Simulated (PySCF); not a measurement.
CH6O2Si3, SMILES [SiH3][Si@H]1C(O[SiH2]1)=O.

Geometry: B3LYP-D3(BJ)/def2-SVP. The structure was generated by enumeration; whether it is a known compound was not checked.

Vertical ionisation energy (IE) and electron affinity (EA) in eV. Rows of orbital energies are one-electron estimates. Where ΔSCF, EOM or ADC give a negative EA the extra electron is unbound and the value depends on the basis.

```csv
level,IE,EA
"−ε(HOMO), −ε(LUMO), r2SCAN/def2-TZVP (PySCF)",(withheld),(withheld)
"−ε(HOMO), −ε(LUMO), PBE/def2-TZVP (PySCF)",6.19,2.15
```

Problem. Some entries are withheld; supply them. (Estimate from the structure and the level; the computed values follow.)

Solution. 
- −ε(HOMO), −ε(LUMO), r2SCAN/def2-TZVP (PySCF), IE: 6.44
- −ε(HOMO), −ε(LUMO), r2SCAN/def2-TZVP (PySCF), EA: 1.99
